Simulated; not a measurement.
# Nudged elastic band run: ClH$_{5}$SSn

Input file:

```yaml
crystal:
  periodic: [false, false, false]
  atoms:
    - { symbol: Sn, position_ang: [0.389733, 0.061825, -0.155515] }
    - { symbol: Cl, position_ang: [0.256936, -0.189858, 2.20056] }
    - { symbol: H, position_ang: [2.056242, 0.010448, -0.49841] }
    - { symbol: H, position_ang: [-0.295069, 1.567745, -0.525046] }
    - { symbol: H, position_ang: [-0.433349, -1.261624, -0.825843] }
    - { symbol: S, position_ang: [-3.440515, 0.105976, 1.021062] }
    - { symbol: H, position_ang: [-3.542394, -1.229858, 0.962341] }
    - { symbol: H, position_ang: [-2.491285, 0.062546, 1.968551] }
basis:
  gaussian: { orbitals: def2-SVP }
hamiltonian:
  xc: { name: BHLYP }
neb:
  order_check: false
  images: 5
  f_tol: 0.05
  max_iterations: 60
  final_atoms:
    - { symbol: Sn, position_ang: [-0.44458452, -0.05622205, -0.59104601] }
    - { symbol: Cl, position_ang: [-0.42777068, 0.67490058, 3.38807132] }
    - { symbol: H, position_ang: [0.7041518, -0.9757846, 0.25816219] }
    - { symbol: H, position_ang: [-0.10587177, 1.6060772, -0.5761792] }
    - { symbol: H, position_ang: [-0.64802263, -0.64451618, -2.17677877] }
    - { symbol: S, position_ang: [-2.59821128, -0.23758032, 0.56513203] }
    - { symbol: H, position_ang: [-2.5721131, -1.57586862, 0.66464063] }
    - { symbol: H, position_ang: [-1.40727882, 0.33619399, 2.61569782] }
  initial_path:
    images:
      - { positions_ang: [[0.389733, 0.061825, -0.155515], [0.256936, -0.189858, 2.20056], [2.056242, 0.010448, -0.49841], [-0.295069, 1.567745, -0.525046], [-0.433349, -1.261624, -0.825843], [-3.440515, 0.105976, 1.021062], [-3.542394, -1.229858, 0.962341], [-2.491285, 0.062546, 1.968551]] }
      - { positions_ang: [[0.26000993, 0.04480389, -0.10254087], [0.16898393, -0.12973629, 2.38814764], [1.91845578, 0.01603213, -0.52275208], [-0.47268373, 1.52137986, -0.53931442], [-0.5578212, -1.31134788, -0.74677271], [-3.16097579, 0.06568687, 0.96743752], [-3.47787133, -1.1157199, 0.66147245], [-2.1777986, 0.03610132, 2.04202246]] }
      - { positions_ang: [[0.13028685, 0.02778278, -0.04956673], [0.08103185, -0.06961459, 2.57573529], [1.78066956, 0.02161626, -0.54709417], [-0.65029845, 1.47501472, -0.55358284], [-0.68229339, -1.36107175, -0.66770241], [-2.88143658, 0.02539775, 0.91381303], [-3.41334865, -1.0015818, 0.36060391], [-1.8643122, 0.00965663, 2.11549392]] }
      - { positions_ang: [[0.00056378, 0.01076167, 0.0034074], [-0.00692022, -0.00949288, 2.76332293], [1.64288334, 0.02720039, -0.57143625], [-0.82791318, 1.42864958, -0.56785125], [-0.80676559, -1.41079563, -0.58863212], [-2.60189737, -0.01489138, 0.86018855], [-3.34882598, -0.8874437, 0.05973536], [-1.5508258, -0.01678805, 2.18896537]] }
      - { positions_ang: [[-0.14781899, -0.01156624, -0.19474374], [-0.14720371, 0.21863827, 2.97157239], [1.32997283, -0.30712794, -0.29490344], [-0.58723271, 1.48779212, -0.57062724], [-0.75385127, -1.15536914, -1.11801434], [-2.60066867, -0.08912103, 0.76183638], [-3.08992168, -1.11691867, 0.26137045], [-1.50297681, 0.10087263, 2.33120952]] }
      - { positions_ang: [[-0.29620175, -0.03389415, -0.39289487], [-0.28748719, 0.44676943, 3.17982186], [1.01706231, -0.64145627, -0.01837062], [-0.34655224, 1.54693466, -0.57340322], [-0.70093695, -0.89994266, -1.64739655], [-2.59943998, -0.16335067, 0.6634842], [-2.83101739, -1.34639364, 0.46300554], [-1.45512781, 0.21853331, 2.47345367]] }
      - { positions_ang: [[-0.44458452, -0.05622205, -0.59104601], [-0.42777068, 0.67490058, 3.38807132], [0.7041518, -0.9757846, 0.25816219], [-0.10587177, 1.6060772, -0.5761792], [-0.64802263, -0.64451618, -2.17677877], [-2.59821128, -0.23758032, 0.56513203], [-2.5721131, -1.57586862, 0.66464063], [-1.40727882, 0.33619399, 2.61569782]] }
```

Launched with:

```bash
$ dft run input.yaml --threads 2 --pin off --max-ram 3072MiB --backend cpu --events-out ev --progress --plain --runs-dir out
```

Output, in part (warnings, iteration lines, the closing report on the highest movable image, with atoms numbered from 0):

```
NEB end point (image 0): max|allowed force component| = 2.011e-2 eV/Å (the criterion of neb.relax_end_points is 1.000e-2)
NEB end point (image 6): max|allowed force component| = 6.902e-3 eV/Å (the criterion of neb.relax_end_points is 1.000e-2)
NEB iter   1: max|band force component| = 4.553e0 eV/Å  barrier→ = 3.2091 eV  barrier← = 2.8702 eV  Δτ_max = 0.2000 Å  (161 SCF iters)
NEB iter   2: max|band force component| = 1.575e0 eV/Å  barrier→ = 2.0825 eV  barrier← = 1.7435 eV  Δτ_max = 0.2000 Å  (132 SCF iters)
NEB iter   3: max|band force component| = 1.438e0 eV/Å  barrier→ = 1.7942 eV  barrier← = 1.4552 eV  Δτ_max = 0.2000 Å  (130 SCF iters)
NEB iter   4: max|band force component| = 1.022e0 eV/Å  barrier→ = 1.7402 eV  barrier← = 1.4013 eV  Δτ_max = 0.2000 Å  (130 SCF iters)
NEB iter   5: max|band force component| = 1.052e0 eV/Å  barrier→ = 1.5675 eV  barrier← = 1.2286 eV  Δτ_max = 0.1011 Å  (132 SCF iters)
NEB iter   6: max|band force component| = 1.045e0 eV/Å  barrier→ = 1.3740 eV  barrier← = 1.0351 eV  Δτ_max = 0.1011 Å  (130 SCF iters)
NEB iter   7: max|band force component| = 5.840e-1 eV/Å  barrier→ = 1.1783 eV  barrier← = 0.8394 eV  Δτ_max = 0.1014 Å  (128 SCF iters)
NEB iter   8: max|band force component| = 7.991e-1 eV/Å  barrier→ = 1.0477 eV  barrier← = 0.7088 eV  Δτ_max = 0.0503 Å  (130 SCF iters)
NEB iter   9: max|band force component| = 7.610e-1 eV/Å  barrier→ = 1.0996 eV  barrier← = 0.7606 eV  CI = image 2  Δτ_max = 0.0503 Å  (126 SCF iters)
NEB iter  10: max|band force component| = 7.002e-1 eV/Å  barrier→ = 1.1471 eV  barrier← = 0.8082 eV  CI = image 2  Δτ_max = 0.1010 Å  (126 SCF iters)
NEB iter  11: max|band force component| = 8.526e-1 eV/Å  barrier→ = 1.2834 eV  barrier← = 0.9445 eV  CI = image 2  Δτ_max = 0.1006 Å  (130 SCF iters)
NEB iter  12: max|band force component| = 6.352e-1 eV/Å  barrier→ = 1.4174 eV  barrier← = 1.0785 eV  CI = image 2  Δτ_max = 0.1011 Å  (123 SCF iters)
NEB iter  13: max|band force component| = 3.831e-1 eV/Å  barrier→ = 1.4716 eV  barrier← = 1.1327 eV  CI = image 2  Δτ_max = 0.0568 Å  (125 SCF iters)
NEB iter  14: max|band force component| = 3.181e-1 eV/Å  barrier→ = 1.4574 eV  barrier← = 1.1184 eV  CI = image 2  Δτ_max = 0.0379 Å  (124 SCF iters)
NEB iter  15: max|band force component| = 2.227e-1 eV/Å  barrier→ = 1.4519 eV  barrier← = 1.1129 eV  CI = image 2  Δτ_max = 0.0174 Å  (125 SCF iters)
NEB iter  16: max|band force component| = 1.752e-1 eV/Å  barrier→ = 1.4506 eV  barrier← = 1.1117 eV  CI = image 2  Δτ_max = 0.0213 Å  (109 SCF iters)
NEB iter  17: max|band force component| = 9.014e-2 eV/Å  barrier→ = 1.4491 eV  barrier← = 1.1101 eV  CI = image 2  Δτ_max = 0.0246 Å  (119 SCF iters)
NEB iter  18: max|band force component| = 3.126e-2 eV/Å  barrier→ = 1.4484 eV  barrier← = 1.1094 eV  CI = image 2  Δτ_max = 0.0000 Å  (231 SCF iters)
Total energy: -29260.50400408 eV, -1075.3036886680 hartree
Atom 0 at    -0.254619     0.087127    -0.235891 Å, force     0.019213    -0.005414    -0.007709 eV/Å
Atom 1 at    -0.138781    -0.365844     2.596138 Å, force    -0.000049    -0.009210     0.003142 eV/Å
Atom 2 at     1.406938     0.066672     0.122712 Å, force    -0.001295     0.006375    -0.000477 eV/Å
Atom 3 at    -0.579622     1.559624    -1.035561 Å, force    -0.001543     0.000133    -0.007296 eV/Å
Atom 4 at    -0.681742    -1.317881    -1.097766 Å, force     0.002889    -0.000793     0.004122 eV/Å
Atom 5 at    -2.665809     0.229648     0.942757 Å, force    -0.028253     0.004740     0.008495 eV/Å
Atom 6 at    -2.967314    -1.064348     0.749181 Å, force     0.016423     0.015410     0.012126 eV/Å
Atom 7 at    -1.618753    -0.067799     2.106130 Å, force    -0.007385    -0.011241    -0.012403 eV/Å
Dipole moment:    -0.151173    -0.087822    -0.546623 e Å
```

The run converged. A vibrational analysis at the climbing image gives 2 clearly imaginary modes (903i, 134i cm⁻¹): a point of higher order, so a lower path passes nearby. The orbitals stay closed-shell, which can raise the energy where a bond breaks towards radicals; this wasn't checked here.

Final band (atoms are numbered from 1 in the order of the input):

```json
{"image": "0", "path coordinate (Å)": "0.00", "energy (eV)": "0.00", "Sn1–Cl2 (Å)": "2.37", "S6–H8 (Å)": "1.34", "Sn1–S6 (Å)": "4.01"}
{"image": "1", "path coordinate (Å)": "1.03", "energy (eV)": "0.29", "Sn1–Cl2 (Å)": "2.43", "S6–H8 (Å)": "1.35", "Sn1–S6 (Å)": "3.31"}
{"image": "2", "path coordinate (Å)": "2.06", "energy (eV)": "1.45", "Sn1–Cl2 (Å)": "2.87", "S6–H8 (Å)": "1.59", "Sn1–S6 (Å)": "2.69"}
{"image": "3", "path coordinate (Å)": "2.99", "energy (eV)": "0.60", "Sn1–Cl2 (Å)": "3.56", "S6–H8 (Å)": "2.13", "Sn1–S6 (Å)": "2.49"}
{"image": "4", "path coordinate (Å)": "3.91", "energy (eV)": "0.37", "Sn1–Cl2 (Å)": "4.24", "S6–H8 (Å)": "2.43", "Sn1–S6 (Å)": "2.45"}
{"image": "5", "path coordinate (Å)": "4.84", "energy (eV)": "0.35", "Sn1–Cl2 (Å)": "4.24", "S6–H8 (Å)": "2.44", "Sn1–S6 (Å)": "2.45"}
{"image": "6", "path coordinate (Å)": "5.76", "energy (eV)": "0.34", "Sn1–Cl2 (Å)": "4.05", "S6–H8 (Å)": "2.44", "Sn1–S6 (Å)": "2.45"}
```

Run time: 3.7 min on 2 threads of Arm Neoverse V1, with other jobs on the host, peak memory 0.19 GiB.
